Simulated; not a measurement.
The input:
Input:
```yaml
crystal:
  periodic: [false, false, false]
  atoms:
    - {symbol: O, position_ang: [1.68604415, -0.18233265, 0.20883103]}
    - {symbol: Si, position_ang: [0.18845408, -0.02037985, 0.02334165]}
    - {symbol: F, position_ang: [-0.41733793, 1.45603699, -0.31194062]}
    - {symbol: F, position_ang: [-0.81254396, -0.40873416, 1.25069193]}
    - {symbol: F, position_ang: [-0.56197481, -0.85352738, -1.16068814]}
basis:
  gaussian:
    orbitals: STO-3G
hamiltonian:
  xc: b3lyp
total_charge: -1
```

### Question
Estimate the total energy that B3LYP/STO-3G returns for this input.

### Answer
-655.3491 Eh

### Question
What is the computed number of basis functions (B3LYP/STO-3G)?

### Answer
29

A gas-phase anion may not be bound at this level; its values then depend on the basis.
